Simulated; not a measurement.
All-electron atom: the rutherfordium ion Rf24+ in [Xe] 4f14 5d(3/2: 4, 5/2: 5) 5f(5/2: 1, 7/2: 0) 6s2 (not the ground configuration). Method: Dirac Kohn-Sham, BLYP, spin-unpolarised, spherical densities, finite nucleus; Fermi nuclear charge, rms radius 5.95 fm (estimated from 0.836 A^(1/3) + 0.57 fm); computed with a radial shooting solver on a logarithmic mesh with Libxc functionals.

Normalised radial functions P(r) = r R(r) (large component), r in bohr:

r,5p1/2,6s1/2,5f5/2
0.0005514,0.0369,0.1018,0.0000
0.0007295,0.0462,0.1198,0.0000
0.0009576,0.0576,0.1388,0.0000
0.001257,0.0719,0.1590,0.0000
0.001663,0.0908,0.1799,0.0000
0.002183,0.1144,0.1985,0.0000
0.002888,0.1460,0.2129,0.0000
0.003791,0.1855,0.2179,0.0000
0.005016,0.2371,0.2079,0.0001
0.006584,0.2989,0.1764,0.0001
0.008642,0.3705,0.1168,0.0003
0.01143,0.4471,0.0225,0.0008
0.01501,0.5074,-0.0958,0.0021
0.01986,0.5231,-0.2224,0.0054
0.02607,0.4495,-0.3063,0.0130
0.03421,0.2451,-0.2917,0.0304
0.04527,-0.1075,-0.1254,0.0689
0.05942,-0.4979,0.1565,0.1429
0.07862,-0.7200,0.4081,0.2770
0.1032,-0.4988,0.3736,0.4704
0.1355,0.1874,-0.0352,0.6888
0.1792,0.9059,-0.5266,0.8214
0.2352,0.8695,-0.4832,0.6889
0.3113,-0.1600,0.2462,0.1693
0.4086,-1.3334,0.8259,-0.5884
0.5406,-1.6589,0.3508,-1.2360
0.7096,-1.0762,-0.7940,-1.3504
0.9314,-0.3921,-1.3289,-0.9465
1.232,-0.0697,-0.8575,-0.3987
1.617,-0.0057,-0.2621,-0.0951
2.14,-0.0001,-0.0317,-0.0098
2.809,0.0000,-0.0013,-0.0004

5p1/2: eigenvalue -1012.9 eV, 3 radial nodes at r = 0.0419, 0.127, 0.301 bohr, <r> = 0.523 bohr, 90 % of the charge inside 0.739 bohr. 6s1/2: eigenvalue -561.25 eV, 5 radial nodes at r = 0.0121, 0.0515, 0.133, 0.287, 0.589 bohr, <r> = 0.921 bohr, 90 % of the charge inside 1.27 bohr. 5f5/2: eigenvalue -554.94 eV, 1 radial node at r = 0.332 bohr, <r> = 0.693 bohr, 90 % of the charge inside 1.01 bohr.

Run time: the calculation behind this took 0.23 s (wall time) on one thread (processor not recorded).
